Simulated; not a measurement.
Results of a calculation; reference values are marked as such.
F+, configuration [He] 2s1.5 2p4.5 (fractional occupations, a model configuration).

Code: a radial shooting solver on a logarithmic mesh with Libxc functionals. Model: scalar-relativistic Kohn-Sham, revPBE, spin-polarised, spherical densities, finite nucleus; open shells are filled with parallel spins first; Fermi nuclear charge, rms radius 2.8976 fm.

Energy parts (eV):
| part | energy |
|---|---|
| total | -2689.017 |
| kinetic | 2687.774 |
| electron-nucleus | -6304.281 |
| Hartree | 1194.903 |
| exchange-correlation | -267.414 |

Orbitals (lengths in bohr, moments of r in powers of bohr; r(90%) holds 90 % of the orbital's charge):
orbital  occ.  eigenvalue (eV)     <r>  r(90%)  <1/r>    <r^2>
1s up       1        -684.8615  0.1763   0.316  8.635  0.04197
1s down     1        -683.2957  0.1760   0.315  8.643  0.04181
2s up       1         -49.2321  0.9525    1.51  1.529    1.091
2s down   0.5         -45.0732  0.9739    1.55  1.496    1.146
2p up       3         -29.9868  0.9674    1.65  1.389    1.198
2p down   1.5         -25.9542   1.012    1.74  1.346    1.328

The highest occupied level is 2p down at -25.954 eV. The spin density at the nucleus is 6.701 e/bohr^3 (1s -0.361, 2s 7.062). Summed over all electrons, <r^2> = 7.334 bohr^2, which gives a Langevin (diamagnetic) susceptibility term of -5.81 x 10^-6 cm^3/mol. Spin moment in Bohr magnetons: 2.

Time and hardware: the run behind this needed 0.06 s on one thread (processor not recorded).
